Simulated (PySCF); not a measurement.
trans-(1R,2R)-1-chloro-2-methylcyclopropane (C₄H₇Cl), SMILES Cl[C@@H]1C[C@H]1C. Atoms are numbered in the order given.

```xyz
12

C      2.3132     0.5257    -0.0527
C      1.0338    -0.2681     0.0863
C      0.2908    -0.7936    -1.1235
C     -0.2797     0.3335    -0.3162
Cl    -1.7210     0.0540     0.6848
H      2.4780     1.1691     0.8264
H      2.2845     1.1712    -0.9450
H      3.1821    -0.1448    -0.1526
H      0.9799    -0.9150     0.9682
H      0.6711    -0.5548    -2.1218
H     -0.1959    -1.7680    -1.0383
H     -0.2925     1.3396    -0.7426
```

Geometry optimised at TPSSh-D3(BJ)/def2-SVP.

These are PBE/def2-TZVP in PySCF values and carry that method's errors.

ESP charges are fitted to the potential on shells at 1.4 to 2.0 van der Waals radii. Atomic charges (e):

```
atom  Mulliken  ESP fit  meta-Löwdin    IAO
----  --------  -------  -----------  -----
C1       -0.37    -0.64        -0.34  -0.43
C2       -0.06     0.20        -0.09  -0.12
C3       -0.23    -0.41        -0.25  -0.31
C4       -0.02    -0.17        -0.09  -0.14
Cl5      -0.15    -0.14        -0.11  -0.09
H6        0.13     0.17         0.12   0.15
H7        0.11     0.19         0.11   0.14
H8        0.12     0.17         0.12   0.15
H9        0.11     0.09         0.13   0.16
H10       0.11     0.18         0.12   0.15
H11       0.12     0.17         0.14   0.16
H12       0.12     0.19         0.13   0.16
```

Computed Mayer and Wiberg (Löwdin basis) orders of the bonds:
| bond | Mayer | Wiberg |
|---|---|---|
| C1–C2 | 0.99 | 1.27 |
| C2–C3 | 0.96 | 1.22 |
| C2–C4 | 0.96 | 1.22 |
| C3–C4 | 1.00 | 1.27 |
| C4–Cl5 | 1.06 | 1.63 |
| C1–H6 | 0.97 | 0.90 |
| C1–H7 | 0.96 | 0.89 |
| C1–H8 | 0.96 | 0.90 |
| C2–H9 | 0.95 | 0.81 |
| C3–H10 | 0.94 | 0.86 |
| C3–H11 | 0.94 | 0.86 |
| C4–H12 | 0.95 | 0.85 |
